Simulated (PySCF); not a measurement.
**Nuclear repulsion and electron count by hand**

System: CH, charge +1, singlet, geometry from GFN2-xTB (a state made from the parent by changing its charge). Level: CCSD(T)/cc-pVTZ (PySCF). Sums are taken with unrounded values, so a last digit can differ.

Coordinates (Å):

```
atom        x        y         z
----  -------  -------  --------
C1    0.00000  0.00000  -0.17146
H2    0.00000  0.00000   1.02877
```

### Question
Work out the nuclear repulsion energy and the numbers of alpha and beta electrons.

### Answer
In atomic units each pair adds Z_i Z_j / r_ij, with r in bohr (1 bohr = 0.529177 Å).
| pair | r (Å) | r (bohr) | Z_i Z_j | term (Eh) |
|---|---|---|---|---|
| C1-H2 | 1.2002 | 2.2681 | 6 | 2.6454 |
The sum is 2.6454 Eh; PySCF gives 2.6454 Eh. The atomic numbers add up to 7, so at charge +1 there are 6 electrons; multiplicity 1 means 0 unpaired, so 3 alpha and 3 beta.
